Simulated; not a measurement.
## Telling isomers of H3InPSi apart by their spectra

These gas-phase data were calculated for one isomer of H3InPSi at BLYP-D3(BJ)/def2-SVP (harmonic, unscaled wavenumbers; equilibrium rotational constants with average atomic masses):

```
rotational constants            : 6.593, 1.438, 1.197 GHz
all wavenumbers above 1500 cm⁻¹ : 2130, 2124, 1991
```

Candidates:

(1) `[SiH3][P][In]`, a doublet
(2) `P[SiH][In]`, a doublet

Problem. Which structure fits?

Solution. Candidate (1). No mode falls between 2250 and 2520 cm⁻¹, where the P–H stretch of (2) would stand.

The same quantities for all candidates:

|  | rotational constants (GHz) | wavenumbers above 1500 cm⁻¹ | E above the lowest, BLYP-D3(BJ)/def2-SVP (kcal/mol) |
| --- | --- | --- | --- |
| (1) | 6.593, 1.438, 1.197 | 2130, 2124, 1991 | 0.0 |
| (2) | 6.011, 1.465, 1.202 | 2275, 2252, 1978 | 8.5 |

Each candidate is one conformer. Open shells are spin-unrestricted. Atoms past krypton carry core potentials. Programs: an electronic-structure code.

Cost: 4 timed runs behind this (inputs of 6 atoms) took 64 to 95 s of wall time each, on one thread of Arm Neoverse V1. The hosts were shared, so the times are rough. The program was a development build.
